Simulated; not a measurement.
Values are calculated unless marked as measured or tabulated.
Th+, configuration [Rn] 6d1 7s2. Code: a radial shooting solver on a logarithmic mesh with Libxc functionals. Model: scalar-relativistic Kohn-Sham, PBEsol, spin-unpolarised, spherical densities, point nucleus.

Radial electron density D(r) = 4 pi r^2 rho(r):

```
   r/bohr * D(r) (the largest magnitude, 176, reaches the edge; | marks zero)
 0.001743 |            *
   0.0024 |                 *
 0.003332 |                        *
 0.004588 |                               *
 0.006369 |                                     *
 0.008771 |                                       *
  0.01218 |                                      *
  0.01677 |                                   *
  0.02328 |                                     *
  0.03206 |                                                *
   0.0445 |                                                      *
  0.06128 |                                               *
  0.08507 |                                           *
   0.1172 |                                                   *
   0.1626 |                                         *
    0.224 |                               *
   0.3109 |                                    *
   0.4282 |                       *
   0.5944 |           *
   0.8185 |         *
    1.136 |    *
    1.565 |  *
    2.172 |*
    2.991 |*
    4.153 *
    5.719 *
    7.939 *
    10.93 *
```

D(r) has 4 maxima, at r = 0.00891, 0.0438, 0.122, 0.304 bohr, and minima at 0.0179, 0.0773, 0.217 bohr, inside which lie 1.85, 10.88, 30.17 electrons.

Cost: the calculation behind this took 0.22 s of wall time on one thread (processor not recorded).
